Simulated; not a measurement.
Worked example: the step energy

An elementary step of CH₆AlClN₂, singlet (CH₆AlClN₂ ([CH3][NH][Al]([NH2])[Cl]) → AlNHCl ([NH][Al][Cl]) + CH₅N ([CH3][NH2]) (still joined by a long Al–N bond); Al–N, N–H broken or loosened, N–H formed or tightened). “Start” and “end” are the PBE0-D4/def2-TZVP structures reached by relaxing down either side of its saddle point, with the molecules still in contact.

Basis: def2-TZVPP and def2-QZVPP; cores frozen in the correlated methods.

Energies in eV:

| quantity | end | start |
| --- | --- | --- |
| Hartree–Fock, triple zeta (X = 3) | -23179.21693 | -23181.82715 |
| Hartree–Fock, quadruple zeta (X = 4) | -23179.97226 | -23182.58428 |
| MP2 correlation, X = 3 | -24.02828 | -23.52773 |
| MP2 correlation, X = 4 | -25.87851 | -25.37248 |
| CCSD(T) correlation, X = 3 | -26.19354 | -25.71616 |

Problem. Work out the step energy at the basis limit: extrapolate Hartree–Fock as E(X) = E∞ + A exp(−7.88 √X) and the MP2 correlation as E(X) = E∞ + B X^−2.97 (the exponents that Neese and Valeev fitted for def2-TZVPP and QZVPP), then add CCSD(T) − MP2 in triple zeta.

Solution. Each step is linear, so take the differences first (end − start): Hartree–Fock 2.61022 (X = 3) and 2.61202 (X = 4); MP2 correlation -0.50055 and -0.50603; CCSD(T) correlation -0.47738.
Two points give E∞ = E(4) + w [E(4) − E(3)], with w = 1/(exp(7.88 (2 − √3)) − 1) = 0.1377 for Hartree–Fock and w = 1/((4/3)^2.97 − 1) = 0.7407 for the correlation.
Hartree–Fock: 2.61202 + 0.1377 × 0.00180 = 2.6123 eV.
MP2 correlation: -0.50603 + 0.7407 × (-0.00548) = -0.5101 eV.
CCSD(T) − MP2: -0.47738 − (-0.50055) = 0.0232 eV.
Sum: 2.6123 + (-0.5101) + 0.0232 = 2.1254 eV, or 49.01 kcal/mol. Plain CCSD(T) in triple zeta gives 2.1328 eV, so the larger basis shifts the result by -0.0074 eV.

No T1 diagnostic of these runs exceeds 0.017.

Labels in which every atom is bracketed show which atoms are joined, not bond orders.

For scale, one of the runs: CCSD(T)/def2-TZVPP, 261 basis functions, launched by `dft run in.yaml --threads 8 --pin off --events-out ev --progress --plain --max-ram 19148MiB`. Time: 55 s of wall clock on 8 CPU threads of an Intel Xeon Platinum 8259CL; the host was shared. Peak host memory: 6.1 GiB.
